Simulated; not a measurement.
Task: Charge is removed step by step from the 3p level of Fm80+, starting from [Ar] 3d2. Level of theory: scalar-relativistic Kohn-Sham, LDA (Slater exchange, Perdew-Wang correlation), spin-unpolarised, spherical densities, finite nucleus; Fermi nuclear charge, rms radius 5.89 fm (estimated from 0.836 A^(1/3) + 0.57 fm) (a radial shooting solver on a logarithmic mesh with Libxc functionals). At the starting occupation the eigenvalue is -11787.1 eV. Estimate the energy to remove one whole electron from this level, the eigenvalue at the end, and how far E(n) bends from a straight line.

Result: Delta-SCF 11868.6 eV; final eigenvalue -11969.8 eV; the deviation from the straight line is -22.894 eV at 0.5 electron removed, the largest on the grid computed. Slater's transition state (half an electron removed) gives 11878.4 eV. Integrating minus the eigenvalue over the occupation (Janak's theorem) gives 11878.4 eV. In this scalar-relativistic scheme the density is built from large components alone, so the theorem holds only approximately. The mean slope of the eigenvalue, de/dn, is 183 eV per electron.

Timing: 11 timed runs behind this needed 0.06 s of wall time each, on one thread (processor not recorded).
